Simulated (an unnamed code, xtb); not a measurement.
Isomers of C4H7BSSi in order of energy

7 gas-phase structures of C4H7BSSi, from a drawn sample of its isomers (lower ones may exist). Each was relaxed with GFN2-xTB:

A. `BC1=C[SiH2]C(S)=C1`, a singlet
B. `BC1=CC=C(S)[SiH2]1`, a singlet
C. `B[Si]1(S)C=CC=C1`, a singlet
D. `BC1=C(S)[SiH2]C=C1`, a singlet
E. `B[Si@@H]1C=CC=C1S`, a singlet
F. `BC1=CC=C[Si@@H]1S`, a singlet
G. `BC1=C[Si@@H](S)C=C1`, a singlet

Task: Which do you expect lowest at r2SCAN-D4/def2-SVP//GFN2-xTB, and how would the others follow?

Result: Calculated order at r2SCAN-D4/def2-SVP//GFN2-xTB: F (0.0), G (22.4), C (64.9), B (70.2), D (87.1), A (108.1), E (151.8) kJ/mol.

Energies above the lowest of each column, in kJ/mol; the last columns are at r2SCAN-D4/def2-SVP geometries and were run for some of them only (a dash: not run or not comparable):

```csv
structure,GFN2-xTB,HF/STO-3G,r2SCAN-D4/def2-SVP//GFN2-xTB,r2SCAN-D4/def2-SVP,CCSD(T)/def2-SVP + ΔMP2/def2-TZVPP
F,0.0,0.0,0.0,0.0,0.0
G,15.2,7.7,22.4,23.2,16.4
C,57.3,53.6,64.9,55.3,52.4
B,43.9,48.3,70.2,71.5,87.4
D,54.3,55.9,87.1,88.3,97.9
A,65.3,66.7,108.1,–,–
E,111.2,114.9,151.8,–,–
```

Every level run on F puts it lowest or level with the lowest. Flexible structures stand in one conformer each, not always the lowest. Frequencies (GFN2-xTB) were run for B, C, D, F, G alone. ΔMP2 is the change of the MP2 energy from the smaller to the larger basis.

Over these structures GFN2-xTB departs from r2SCAN-D4/def2-SVP//GFN2-xTB by 15.0 kJ/mol on average once a common shift is removed. The r2SCAN-D4/def2-SVP//GFN2-xTB energy: about 3.3 s on a shared host (unnamed code, xtb 6.7.1).

Hardware used for the timed runs behind this: 2 threads of Intel Xeon Platinum 8259CL (Skylake/Cascade Lake). The machines were shared with other jobs. The unnamed code was a development build.
